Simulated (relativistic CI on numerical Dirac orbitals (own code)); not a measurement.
**Db LXXVII: sensitivity of the levels to the model**

Base calculation: Dirac-Coulomb-Breit CI, KLI orbitals optimised for each configuration, QED by a radiative potential, unscaled Slater integrals.

Configuration list (outside the closed core [Ar]): 3d10 4s, 3d10 4p, 3d10 4d, 3d10 4f, 3d10 5s, 3d10 5p, 3d10 5d, 3d10 5f, 3d10 5g, 3d9 4s2, 3d9 4p2, 3d8 4s 4p2, 3d10 6s, 3d9 4p 4d, 3d10 6p, 3d9 4s 4p, 3d8 4s 4d2, 3d9 4p 4f, 3d10 6d, 3d10 6f, 3d9 4d2, 3d8 4s 4f2, 3d9 4d 4f, 3d9 4s 4d, 3d10 7s, 3d9 4f2, 3d9 4s 4f, 3d10 8s, 3d8 4s2 4p, 3d9 4s 5s, 3d8 4s2 4d, 3d8 4s2 4f, 3d9 4s 5p, 3d8 4s 4p 4d, 3d9 4s 5d, 3d9 4s 5f. Levels of other configurations are missing.

Variants: (1) Breit term removed. Shifts of the energy above 3d10 4s 2S_1/2, in eV, for the lowest level and the first level of each name with at least 55 % of one term (blank where a level changes its place among those of its configuration and J or its character, or is not in the variant):

```csv
Level,Base,Δ(1)
3d10 4s 2S_1/2,0.00,0.00
3d10 4p 2P°_1/2,189.21,-5.06
3d10 4p 2P°_3/2,861.73,+1.25
3d10 4d 2D_3/2,1121.06,+2.54
3d10 4d 2D_5/2,1249.28,+4.57
3d10 4f 2F°_5/2,1515.06,+5.67
3d10 4f 2F°_7/2,1555.60,+7.08
3d10 5s 2S_1/2,2695.03,+4.36
3d10 5p 2P°_1/2,2786.75,+2.05
3d10 5p 2P°_3/2,3107.85,+4.82
3d10 5d 2D_3/2,3233.68,+5.44
3d10 5d 2D_5/2,3297.06,+6.50
3d10 5f 2F°_5/2,3416.66,+7.09
3d10 5f 2F°_7/2,3439.01,+7.68
3d10 5g 2G_7/2,3505.22,+8.05
3d9 4s2 2D_5/2,3515.43,+2.98
3d10 5g 2G_9/2,3515.54,+8.21
3d9 4s2 2D_3/2,3865.89,+8.46
3d9 4s 4p 4F°_3/2,4030.02,+3.60
3d10 6s 2S_1/2,4047.44,+6.17
3d10 6p 2P°_1/2,4098.60,+4.89
3d10 6p 2P°_3/2,4276.68,+6.35
```

At this charge energies of transitions that change n are usually good to better than 1 %, and those within a shell (Δn = 0) to a few per cent.

Ionisation energy from the two ground configurations alone: base 6758.58 eV; Breit term removed 6767.32 eV. The NIST ASD value (theoretical) is 6760 eV.

LS names give the leading component of a level, which can be under half, so a name can repeat, a term be missing and a line seem to break the LS rules.

Run times: of two timed runs behind this, the shorter took 2.7 s of wall time and the longer 4.7 s, on one thread (processor not recorded).
